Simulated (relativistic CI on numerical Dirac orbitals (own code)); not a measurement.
## Sensitivity of the levels of Mc12+ to α and to the nuclear radius

Method of calculation: Dirac-Coulomb-Breit CI, KLI orbitals optimised for each configuration, derivatives by finite differences, unscaled Slater integrals, QED left out (own radial code, finite nucleus).

Configurations in the expansion (outside the closed core [Xe] 4f14 5d10 5f14 6s2): 6p⁶6d³, 6p⁶6d²7s, 6p⁶6d7s², 6p⁶6d²6f, 6p⁵6d⁴, 6p⁶6d²7p, 6p⁶6d7s7p, 6p⁶6d6f². Levels of other configurations are missing.

With x = (α/α₀)² − 1 an excitation energy changes as ω = ω₀ + qx; K = 2q/ω₀ is the relative enhancement. Terms are leading LS components, so labels can repeat. The field-shift factor is F = δν/δ⟨r²⟩ for the transition from the lowest level.

Lowest level 6p⁶6d³ ⁴F3/2.

```
         Level  ω₀ (cm⁻¹)  q (cm⁻¹)      K  F (GHz/fm²)
  6p⁶6d³ ⁴F5/2      43778     45060   2.06           61
  6p⁶6d³ ⁴P3/2      50889     41100   1.62         79.3
  6p⁶6d³ ²G7/2      56174     46170   1.64         70.7
  6p⁶6d³ ⁴P1/2      56687     40200   1.42           95
  6p⁶6d³ ²G9/2      57981     44290   1.53         65.3
  6p⁶6d³ ⁴P5/2      82381     49230    1.2         87.6
  6p⁶6d³ ⁴F7/2      99228     87040   1.75          138
  6p⁶6d³ ⁴F9/2     104898     89770   1.71          136
  6p⁶6d³ ⁴P3/2     108827     85440   1.57          161
  6p⁶6d³ ²P1/2     110803     80050   1.44          212
  6p⁶6d³ ²D5/2     116398     82650   1.42          146
 6p⁶6d³ ²H11/2     117623     89080   1.51          137
  6p⁶6d³ ²D5/2     123622     83380   1.35          199
  6p⁶6d³ ²F7/2     126555     83370   1.32          174
  6p⁶6d³ ²D3/2     144929     88180   1.22          214
  6p⁶6d³ ²G9/2     159069    131500   1.65          227
  6p⁶6d³ ²D3/2     174338    119300   1.37          266
  6p⁶6d³ ²D5/2     186096    123300   1.33          267
6p⁶6d²7s ⁴F3/2     215393   -395000  -3.67         3700
6p⁶6d²7s ⁴F5/2     223380   -384200  -3.44         3620
6p⁶6d²7s ⁴P1/2     245693   -388000  -3.16         3680
6p⁶6d²7s ⁴F7/2     267235   -351600  -2.63         3790
6p⁶6d²7s ⁴F5/2     273417   -348600  -2.55         3740
```

At this charge energies of transitions that change n are usually good to better than 1 %, and those within a shell (Δn = 0) to a few per cent. Terms inside the open d or f shell come out 10 to 20 % too wide with unscaled integrals. Levels and lines within the n = 5 or 6 shells can be off by up to 10 % or somewhat more, and those that change n by about 2 %, since core polarisation is missing.
